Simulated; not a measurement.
`FC1=C([SiH3])N1` + `N1[SiH2]P1` → `[SiH3]N1[SiH2]P1` + `FC1=CN1` at 700 K and 1 bar (ligand exchange at the Si–C bond).

Calculated with an electronic-structure code (gas phase, PBE0-D4/def2-TZVP geometries, no zero-point term in ΔE). CCSD(T)/CBS adds triple-zeta CCSD(T) − MP2 to the extrapolated MP2 energy (def2 sets, frozen cores).

| species | CCSD(T)/CBS energy (Eh) | H − E (kJ/mol) | S (J/(mol·K)) |
| --- | --- | --- | --- |
| `FC1=C([SiH3])N1` | -521.93755 | 209.3 | 437.2 |
| `N1[SiH2]P1` | -687.10203 | 162.2 | 362.8 |
| `[SiH3]N1[SiH2]P1` | -977.41004 | 228.2 | 463.8 |
| `FC1=CN1` | -231.64140 | 142.3 | 337.9 |

H − E and S are ideal-gas, rigid-rotor, harmonic terms from PBE0-D4/def2-TZVP, for one conformer and one mirror image of each species. 1 Eh = 2625.50 kJ/mol, R = 8.31446 J/(mol·K).

Q: By hand: ΔE, ΔH, ΔS and ΔG.

A: ΔE = (-977.41004) + (-231.64140) − (-521.93755) − (-687.10203) = -0.01186 Eh = -31.1 kJ/mol. Δ(H − E) = 228.2 + 142.3 − 209.3 − 162.2 = -1.0, so ΔH = -32.1 kJ/mol. ΔS = 463.8 + 337.9 − 437.2 − 362.8 = 1.7 J/(mol·K). ΔG = -32.1 − 700 × (1.7)/1000 = -33.3 kJ/mol.

Q: By hand: the equilibrium constant, and the temperature at which ΔG would vanish if ΔH and ΔS stayed fixed.

A: log₁₀ K = −ΔG/(RT ln 10) = 2.5. ΔH and −TΔS have one sign here, so there is no such temperature.

The number of gas molecules stays the same, so ΔS is small and ΔH decides. A doubt of 5 kJ/mol in ΔE shifts log₁₀ K by 0.4 here. Other conformers and mirror images would add mixing entropy, several J/(mol·K) or more a flexible species. These are equilibria of isolated gas molecules and say nothing of rates. Largest T1 diagnostic: 0.015 (customary marks: 0.02 for closed shells, 0.045 for open ones).

ΔS is within the doubt of such terms, so its sign, and with it that verdict, could turn.

Wall-clock times of runs on species here (6 to 10 atoms): PBE0-D4/def2-TZVP relaxation (4 runs), 16 to 69 s each; PBE0-D4/def2-TZVP vibrational analysis (4 runs), 35 s to 3.1 min each. They ran on 2 threads of various Arm Neoverse and Intel Xeon processors. The hosts were shared with other jobs. The program was a development build.
